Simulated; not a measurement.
Reactions of `OB([SiH3])CI`.

Gas-phase electronic energies from the program, PBE0-D4/def2-TZVP geometries. CCSD(T)/CBS is the MP2 limit (def2-TZVPP, def2-QZVPP) plus CCSD(T) − MP2 in def2-TZVPP, frozen cores. This one scheme is used for every species. DFT in def2-TZVPP. def2 core potentials past Kr. For I, Te outer-core shells are correlated without core-valence functions, which leaves a few kJ/mol of doubt a bond. Each species was taken in one conformer, which may not be the lowest.

| reaction | PBE-D4 (kJ/mol) | ωB97M-V (kJ/mol) |
| --- | --- | --- |
| `OB([SiH3])CI` + `FCCl` → `OB([SiH3])C(F)Cl` + `CI` | 17 | 14 |
| `OB([SiH3])CI` + H₂Te → `[TeH]CI` + `OB[SiH3]` | 67 | 69 |
| `OB([SiH3])CI` + `CC(O)=S` → `CC([SiH3])=S` + `OB(O)CI` | -101 | -125 |
| `OB([SiH3])CI` + H–F → `FCI` + `OB[SiH3]` | 111 | 111 |

(1) Give the CCSD(T)/CBS values in the same order. (Best estimate.)

Largest T1 diagnostic: 0.017, for `CC(O)=S`.

## Answers

(1) Computed: 20, 62, -131, 126 kJ/mol.

Wall-clock times of runs on species here: CCSD(T)/def2-TZVPP single point (12 runs), 0.25 s to 5.7 min each. They ran on 2 to 4 threads of various AMD EPYC, Arm Neoverse and Intel Xeon processors (where recorded). Some shared hosts; development build.
